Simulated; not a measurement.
The numbers below are computed, except where a source is named.
All-electron atom: the radium ion Ra3+ in [Hg] 6p5. Code: a radial shooting solver on a logarithmic mesh with Libxc functionals. Model: non-relativistic Kohn-Sham, r2SCAN, spin-polarised, spherical densities, point nucleus; open shells are filled with parallel spins first (spin-orbit coupling, left out, can overturn this in heavy ions); meta-GGA in the generalised Kohn-Sham scheme; relativity is left out, which matters for an element this heavy.

Unscreened Slater integrals over Kohn-Sham orbitals (eV). They are taken over the spin-up orbitals. Empty in this configuration: 5f.

integral,value
"F0(6p,6p)",11.942
"F2(6p,6p)",6.6128
"F0(6p,6s)",12.522
"G1(6p,6s)",8.6433
"F0(6p,5d)",14.558
"F2(6p,5d)",4.6952
"G1(6p,5d)",1.3192
"G3(6p,5d)",1.2878
"F0(6p,5f)",13.028
"F2(6p,5f)",6.1089
"G2(6p,5f)",4.4498
"G4(6p,5f)",3.2413
"F0(6s,6s)",13.235
"F0(6s,5d)",15.883
"G2(6s,5d)",1.9045
"F0(6s,5f)",13.928
"G3(6s,5f)",4.3944
"F0(5d,5d)",24.886
"F2(5d,5d)",13.229
"F4(5d,5d)",8.9898
"F0(5d,5f)",18.402
"F2(5d,5f)",8.2465
"F4(5d,5f)",5.1548
"G1(5d,5f)",9.4180
"G3(5d,5f)",5.7590
"G5(5d,5f)",4.0830
"F0(5f,5f)",15.205
"F2(5f,5f)",7.4842
"F4(5f,5f)",4.8224
"F6(5f,5f)",3.5128

Derived for the open shells (J is the average intra-shell exchange parameter used in DFT+U). 6p: J = F2/5 = 1.323 eV.

Time and hardware: the calculation behind this took 0.32 s (wall time) on one thread (processor not recorded).
